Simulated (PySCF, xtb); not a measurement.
C₈H₉, SMILES [c]1c(ccc(C)c1)C (connectivity only; charge and spin as stated), charge +1, multiplicity 1.

Geometry optimised at PBE0-D3(BJ)/def2-SVP. The spin state was assumed, not searched. The isomer is the one that the SMILES or the coordinates give; other isomers of the formula were not compared.

Calculation: IEF-PCM-ωB97X/def2-SVP in PySCF.

The values are the electrostatic part of the solvation free energy, E(continuum) − E(gas) at the gas-phase geometry, in a cavity of scaled van der Waals radii (PySCF's table); cavitation and dispersion terms are not included. In vacuum the orbital gap is 8.15 eV.

Estimate the values in water (ε = 78.36), 2-propanol (ε = 19.26), dimethylsulfoxide (ε = 46.83). (An estimate is asked for; the answer gives what the named calculation found.)


```
solvent                ε  ΔG(elec) (kcal/mol)  gap (eV)
-----------------  -----  -------------------  --------
water              78.36                -51.2      8.33
2-propanol         19.26                -49.1      8.32
dimethylsulfoxide  46.83                -50.7      8.33
```

For comparison, GFN2-xTB/ALPB(water) (xtb, at the GFN2-xTB geometry, all terms of that model) gives -49.1 kcal/mol.
